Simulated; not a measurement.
Geometry optimisation, DFT r2SCAN, scalar-relativistic, plane waves, PAW.

The input (input.yaml):

```yaml
crystal:
  lattice:
    - [5.048742, 0.0, 0.0]
    - [2.524371, 4.372339, 0.0]
    - [0.0, 0.0, 14.676426]
  atoms:
    - { symbol: H, position: [0.1666667, 0.1666667, 0.0681365] }
    - { symbol: H, position: [0.6666667, 0.1666667, 0.0681365] }
    - { symbol: H, position: [0.1666667, 0.6666667, 0.0681365] }
    - { symbol: H, position: [0.6666667, 0.6666667, 0.0681365] }
    - { symbol: C, position: [0.1666667, 0.1666667, 0.1430866] }
    - { symbol: C, position: [0.6666667, 0.1666667, 0.1430866] }
    - { symbol: C, position: [0.1666667, 0.6666667, 0.1430866] }
    - { symbol: C, position: [0.6666667, 0.6666667, 0.1430866] }
    - { symbol: C, position: [-0.1666667, 0.3333333, 0.1781963] }
    - { symbol: C, position: [0.3333333, 0.3333333, 0.1781963] }
    - { symbol: C, position: [-0.1666667, 0.8333333, 0.1781963] }
    - { symbol: C, position: [0.3333333, 0.8333333, 0.1781963] }
    - { symbol: C, position: [-0.1666667, 0.3333333, 0.2835255] }
    - { symbol: C, position: [0.3333333, 0.3333333, 0.2835255] }
    - { symbol: C, position: [-0.1666667, 0.8333333, 0.2835255] }
    - { symbol: C, position: [0.3333333, 0.8333333, 0.2835255] }
    - { symbol: C, position: [0.0, 0.0, 0.3186352] }
    - { symbol: C, position: [0.5, 0.0, 0.3186352] }
    - { symbol: C, position: [0.0, 0.5, 0.3186352] }
    - { symbol: C, position: [0.5, 0.5, 0.3186352] }
    - { symbol: H, position: [0.1924012, 0.6410232, 0.2975129], spin: 1.0 }
magnetization:
  spin_polarized: true
basis:
  ecutwfc: 500.0
kpoints:
  mp_grid: { grid: [3, 3, 1] }
hamiltonian:
  xc: r2scan
  pseudopotentials: { kind: paw, paw: { folder: soft_1 } }
scf:
  occupations: { method: fermi_dirac, width: 0.05 }
  lower_state_search: "off"
relax:
  f_tol: 0.03
  max_steps: 60
  adjacent_minimum: "off"
  constraints: [{ sites: [0, 1, 2, 3, 4, 5, 6, 7, 8, 9, 10, 11] }]
```

Run as:

```bash
$ dft run input.yaml --threads 4 --pin off --max-ram 10240MiB --backend cpu --events-out ev --progress --plain --runs-dir out
```

Q: Where does it end, and by what steps?

A: It converged. Limits of this set-up: coarse k mesh, thin slab, slab without dipole correction, a typed lattice constant that wasn't relaxed here. After 13 steps the energy has fallen by 7.695 eV; H21 moved furthest, 1.96 Å.

```
step  energy less start (eV)  largest force component (eV/Å)  accepted
   0                  0.0000                           3.022       yes
   1                 -0.6334                           1.379       yes
   2                 -1.0984                           1.472       yes
   3                 -1.4422                           1.711       yes
   4                 -1.9486                           3.031       yes
   5                 -2.6812                           4.066       yes
   6                 -3.6585                           4.352       yes
   7                 -4.7255                           4.517       yes
   8                 -6.1352                           4.213       yes
   9                 -6.9041                           2.592       yes
  10                 -7.3689                           1.428       yes
  11                 -7.6241                           0.636       yes
  12                 -7.6944                           0.106       yes
  13                 -7.6946                           0.013       yes
```

```xyz
21
Lattice="5.0487 0.0000 0.0000 2.5244 4.3723 0.0000 0.0000 0.0000 14.6764" Properties=species:S:1:pos:R:3
H 1.262 0.729 1.000
H 3.787 0.729 1.000
H 2.524 2.915 1.000
H 5.049 2.915 1.000
C 1.262 0.729 2.100
C 3.787 0.729 2.100
C 2.524 2.915 2.100
C 5.049 2.915 2.100
C 0.000 1.457 2.615
C 2.524 1.457 2.615
C 1.262 3.644 2.615
C 3.787 3.644 2.615
C 0.002 1.456 4.205
C 2.522 1.456 4.205
C 1.262 3.644 4.229
C 3.786 3.646 4.205
C 0.004 0.003 4.579
C 2.520 0.003 4.579
C 1.262 2.181 4.579
C 3.786 2.186 4.692
H 3.785 2.186 5.785
```

Whether the end is a true minimum wasn't checked by a vibrational analysis.

Time of the run: 5.1 min on 4 threads of Arm Neoverse V1 (shared host), peak memory 1.3 GiB.
